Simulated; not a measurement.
Values are calculated unless marked as measured or tabulated.
Kinetic energies: the exact non-interacting value of the Kohn-Sham orbitals and orbital-free approximations, as 100 (|E| - |E exact|)/|E exact|, negative where the magnitude is too small. Species: Ra [Rn] 7s2; Kr [Kr]; Lu64+ [He] 2s2 2p3. Code: a radial shooting solver on a logarithmic mesh with Libxc functionals. Model: non-relativistic Kohn-Sham, LDA (Slater exchange, Perdew-Wang correlation), spin-polarised, spherical densities, point nucleus. Every spin shell is full or empty, so the densities are truly spherical. Functionals are evaluated on that one density, not self-consistently.

functional            Ra       Kr    Lu64+
exact (hartree)  23081.9  2747.81  7879.30
Thomas-Fermi       -4.46    -5.88    -7.90
von Weizsacker    -65.74   -53.72   -33.04
TF + vW           +29.80   +40.40   +59.06
TF + vW/9          -0.66    -0.73    -0.46
TF + vW/5          +2.39    +3.38    +5.49
LC94               +0.04    +0.03    -0.05
Thakkar            -0.79    -0.49    -0.23
DePristo-Kress     -0.19    -0.09    -0.47
Ernzerhof          -0.46    -0.40    +0.78

Run times: 3 timed runs behind this took 0.06 to 0.27 s of wall time each, on one thread (processor not recorded).
